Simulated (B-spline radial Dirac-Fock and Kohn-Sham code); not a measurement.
**Bh⁷³⁺: scattering cross sections and density moments**

System: bohrium as Bh⁷³⁺ in the configuration [Ar] 3d10 4s2 4p4 (predicted ground configuration).

The run's input, task.json:

```json
{"items": [{
  "Z": 107,
  "q": 73,
  "cfg": [[1, 0, 2], [2, 0, 2], [2, 1, 6], [3, 0, 2], [3, 1, 6], [3, 2, 10], [4, 0, 2], [4, 1, 4]],
  "A": 270,
  "rrms": 5.9733,
  "do": ["scatter"],
  "s": [0.0, 0.05, 0.06, 0.08, 0.1, 0.12, 0.15, 0.19, 0.24, 0.31, 0.38, 0.48, 0.6, 0.76, 0.95, 1.19, 1.5, 1.88, 2.36, 2.96, 3.71, 4.66, 5.84],
  "pz": [0, 0.1, 0.2, 0.3, 0.4, 0.5, 0.6, 0.8, 1.0, 1.2, 1.4, 1.6, 1.8, 2.0, 2.5, 3.0, 4.0, 5.0, 7.0, 10.0, 15.0, 20.0, 30.0, 40.0, 60.0, 100.0],
  "hv_scatter": [1000, 2000, 8047.8, 20000, 50000, 100000, 500000, 1000000]
}]}
```

Launch: `python xray_run.py task.json out`

Method: relativistic Hartree-Fock (Dirac-Fock) wave functions, averaged over the configuration. Computed with a radial finite-basis atomic code.

* Sum of ⟨r⟩: 3.850 bohr
* Sum of ⟨r²⟩: 0.6796 bohr²
* Sum of ⟨1/r⟩: 872.71 per bohr
* Langevin diamagnetic susceptibility: -0.538 × 10⁻⁶ cm³/mol
* Lamb shielding (α²/3)Σ⟨1/r⟩: 15490 ppm

Coherent scattering is the Thomson cross section weighted by f₀², without anomalous dispersion; incoherent scattering is Klein-Nishina weighted by S. The Lamb formula is the non-relativistic shielding expression. Electron correlation is left out. A dash stands where the photon energy is too low for the impulse approximation behind that column.

```
hν (keV)  coherent (b)  incoherent (b)  incoherent per electron (b)
       1         768.3               –                            –
       2         766.1               –                            –
  8.0478         724.1               –                            –
      20         558.0               –                            –
      50         250.1           6.937                        0.204
     100         96.74           9.718                        0.286
     500         6.658           8.927                        0.263
    1000         1.851           6.885                        0.202
```

Incoherent scattering overtakes coherent scattering between 100 and 500 keV.
